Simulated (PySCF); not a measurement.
**C₆ coefficients of unlike pairs at PBE**

Calculated with PySCF 2.14 from the dipole response of each species, C₆(A,B) = (3/π) ∫ α_A(iu) α_B(iu) du, in atomic units, from isotropic polarisabilities. For ions this is the dispersion term alone; charge-induced terms of lower order in 1/R come first.

| species | configuration | basis | relativity | α (bohr³) | C₆ (like pair) |
| --- | --- | --- | --- | --- | --- |
| Ar | [Ar] (1S) | aug-cc-pV(Q+d)Z with one added diffuse shell each of s, p, d, f, g type (8s7p6d4f3g) | none | 11.93 | 69.94 |
| At⁺ | [Xe] 4f14 5d10 6s2 6p4 (3P) | aug-cc-pwCVTZ-PP with ECP60MDF (8s7p6d4f1g) | core potential | 24.60 | 247.0 |
| Cd³⁺ | [Kr] 4d9 (2D) | aug-cc-pVDZ-PP with ECP28MDF (5s5p4d2f) | core potential | 3.584 | 15.83 |
| Hg | [Xe] 4f14 5d10 6s2 (1S) | aug-cc-pwCVDZ-PP with ECP60MDF (6s6p5d3f) | core potential | 34.37 | 317.1 |

Question: Estimate C₆ for Cd³⁺ with At⁺.

Answer: The integral gives 55.96. The combination rule 2 C_A C_B / (C_A α_B/α_A + C_B α_A/α_B) gives 54.08 and the geometric mean 62.54.

No spin-orbit coupling is included, so At⁺, close to jj coupling, stand for model states.

The other pairs:

| pair | C₆ |
| --- | --- |
| Hg, Cd³⁺ | 60.13 |
| Hg, Ar | 145.3 |
| Hg, At⁺ | 276.8 |
| Cd³⁺, Ar | 30.26 |
| At⁺, Ar | 131.0 |
